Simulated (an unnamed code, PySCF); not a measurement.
C2H6F2Si, SMILES F[SiH2][C@@H](C)F. Atoms are numbered in the order given.

```xyz
11

C     -1.9528     0.5021     0.4930
C     -0.7899     0.1104    -0.3921
F     -0.4298     1.1925    -1.1888
Si     0.7453    -0.4157     0.5852
F      1.8803    -0.9637    -0.4416
H     -2.3052    -0.3597     1.0803
H     -2.7915     0.8642    -0.1208
H     -1.6735     1.3071     1.1908
H     -1.0944    -0.7107    -1.0681
H      1.2974     0.7579     1.3148
H      0.3983    -1.5261     1.5179
```
Charge 0, spin multiplicity 1.

Geometry optimised at PBE0-D3(BJ)/def2-SVP. The structure was generated by enumeration; whether it is a known compound was not checked. Other conformers were not sampled.

Two levels are set side by side: PBE-D3(BJ)/def2-SVP (unnamed code) and PBE0-D3(BJ)/def2-SVP (unnamed code). Each level has its own optimised geometry; the coordinates shown are those of the second. Frequencies come from the Hessian of PySCF at each geometry. Differences are taken from unrounded values.

```csv
quantity,PBE0-D3(BJ)
mean bond length (Å),1.381
bond C1–C2 (Å),1.513
bond C2–F3 (Å),1.391
bond C2–Si4 (Å),1.894
bond Si4–F5 (Å),1.626
bond C1–H6 (Å),1.101
bond C1–H7 (Å),1.101
bond C1–H8 (Å),1.101
bond C2–H9 (Å),1.106
bond Si4–H10 (Å),1.488
bond Si4–H11 (Å),1.491
highest harmonic wavenumber (cm⁻¹),3160
mean harmonic wavenumber (cm⁻¹),1268
zero-point energy (kcal/mol),48.94
```

Question: What does PBE-D3(BJ) give, and how far is it from PBE0-D3(BJ)? (The exact figures need the calculation; the answer reports its results.)

Answer: 
| quantity | PBE-D3(BJ) | PBE-D3(BJ) minus PBE0-D3(BJ) |
|---|---|---|
| mean bond length (Å) | 1.392 | 0.011 |
| bond C1–C2 (Å) | 1.521 | 0.008 |
| bond C2–F3 (Å) | 1.408 | 0.017 |
| bond C2–Si4 (Å) | 1.906 | 0.012 |
| bond Si4–F5 (Å) | 1.641 | 0.015 |
| bond C1–H6 (Å) | 1.109 | 0.008 |
| bond C1–H7 (Å) | 1.109 | 0.008 |
| bond C1–H8 (Å) | 1.109 | 0.008 |
| bond C2–H9 (Å) | 1.116 | 0.009 |
| bond Si4–H10 (Å) | 1.500 | 0.012 |
| bond Si4–H11 (Å) | 1.503 | 0.012 |
| highest harmonic wavenumber (cm⁻¹) | 3068 | -92 |
| mean harmonic wavenumber (cm⁻¹) | 1224 | -44 |
| zero-point energy (kcal/mol) | 47.24 | -1.69 |

GGA bonds tend to be longer and softer than those of functionals with exact exchange. Differences between two approximate levels are no errors against the true value.
